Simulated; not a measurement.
All-electron atom: Pa IV in [Rn] 5f2.

All-electron calculation, Dirac Kohn-Sham, PBE, spin-unpolarised, spherical densities, finite nucleus; open shells are shared between the two j in proportion to 2j + 1; Fermi nuclear charge, rms radius 5.6995 fm. Program: a radial shooting solver on a logarithmic mesh with Libxc functionals.

Energy parts (eV):
part                       energy
total                  -742464.29
kinetic                 902836.22
electron-nucleus      -1908222.08
Hartree                 275664.49
exchange-correlation    -12742.93

Orbitals (lengths in bohr, moments of r in powers of bohr):
orbital      occ.  eigenvalue (eV)      <r^2>   <1/r>
1s1/2           2        -112651.3  0.0002703   120.1
2s1/2           2        -20971.22   0.003988   30.30
2p1/2           2        -20234.89   0.002751   30.28
2p3/2           4        -16609.92   0.003918   22.50
3s1/2           2        -5289.822    0.02579   11.04
3p1/2           2        -4950.765    0.02317   10.96
3p3/2           4        -4118.054    0.02931   8.903
3d3/2           4        -3571.655    0.02203   8.806
3d5/2           6        -3401.673    0.02367   8.386
4s1/2           2        -1353.940     0.1200   4.730
4p1/2           2        -1200.847     0.1198   4.623
4p3/2           4        -985.0108     0.1476   3.916
4d3/2           4        -738.5836     0.1476   3.735
4d5/2           6        -698.7544     0.1566   3.588
4f5/2           6        -375.2393     0.1518   3.315
4f7/2           8        -364.9727     0.1563   3.260
5s1/2           2        -315.0395     0.5217   2.088
5p1/2           2        -256.0817     0.5689   1.976
5p3/2           4        -205.8841     0.7021   1.716
5d3/2           4        -119.2701     0.9029   1.491
5d5/2           6        -111.8647     0.9615   1.437
6s1/2           2         -67.4893      2.531  0.8815
6p1/2           2         -50.4804      3.144  0.7835
6p3/2           4         -42.0437      3.979  0.6821
5f5/2    0.857143         -24.5156      2.640  0.8986
5f7/2     1.14286         -23.7629      2.771  0.8772

The highest occupied level is 5f7/2 at -23.763 eV. Summed over all electrons, <r^2> = 52.30 bohr^2, which gives a Langevin (diamagnetic) susceptibility term of -41.4 x 10^-6 cm^3/mol. For comparison, the ionisation energy in NIST's Atomic Spectra Database is 30.9 eV (semi-empirical). In exact Kohn-Sham theory the highest level is minus the ionisation energy, but local and semilocal functionals leave it too shallow, through self-interaction and a potential that decays too fast; potentials with the right tail come closer. The electron density at the nucleus is 5.723e+06 e/bohr^3. The density falls to 0.001 e/bohr^3 at r = 3.65 bohr.

Beside tabulated values, note that spin-unpolarised runs miss the spin-polarisation part of the exchange energy of open shells.

Run time: the calculation behind this took 0.21 s of wall time on one thread (processor not recorded).
